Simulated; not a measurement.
Reaction (formal exchange of groups at a B–C bond): `B/C=C/C` + `NB([SiH3])CF` → `BCB(N)[SiH3]` + `C/C=C\F`

Calculated with an electronic-structure code (gas phase, PBE0-D4/def2-TZVP geometries, no zero-point term in ΔE). CCSD(T)/CBS adds triple-zeta CCSD(T) − MP2 to the extrapolated MP2 energy (def2 sets, frozen cores). Double bonds are as drawn, so ΔE can hold a change between cis and trans. Functionals use def2-TZVPP. One conformer a species, not always the lowest.

```
             level  ΔE (kcal/mol)
         r2SCAN-D4           -1.1
           PBE0-D4           -1.0
            B2PLYP            1.0
    MP2/def2-TZVPP           -0.8
SCS-MP2/def2-TZVPP            0.2
   CCSD/def2-TZVPP           -0.1
     HF/def2-QZVPP            3.6
     MP2/CBS(def2)           -0.5
```

Q: What does CCSD(T)/CBS give? (Estimate.)

A: the program gave: -0.2 kcal/mol. The listed levels differ from it by -0.9, -0.8, 1.2, -0.6, 0.4, 0.1, 3.8, -0.3 kcal/mol.

Largest T1 diagnostic among the species: 0.013.

The D4 term adds −0.8 kcal/mol with B3LYP and −0.5 kcal/mol with PBE0; it sums over pairs of atoms, weighted by their polarisabilities, and B3LYP, whose exchange is more repulsive, gets the larger term. In def2-TZVPP, CCSD(T) changes the Hartree–Fock value by −4.2 kcal/mol (the triples alone add −0.4 kcal/mol) and MP2 changes it by −4.5 kcal/mol.

B3LYP here is the variant with VWN-RPA as its local correlation; programs differ in this.

CCSD(T)/CBS has its own doubt, a few kJ/mol and more with outer-core shells, so smaller differences from it don't rank the levels.

Wall-clock times of runs on species here (9 to 14 atoms): PBE0-D4/def2-TZVPP single point (4 runs), 2.4 to 2.7 s each; MP2/def2-QZVPP single point (4 runs), 19 to 22 s each; PBE0-D4/def2-TZVP relaxation (4 runs), 16 to 70 s each; PBE0-D4/def2-TZVP vibrational analysis (2 runs), 1.9 to 2.3 min each. They ran on 2 to 4 threads of Arm Neoverse V2 or Intel Xeon Platinum 8581C (where recorded). Some hosts were shared, and the program was a development build.
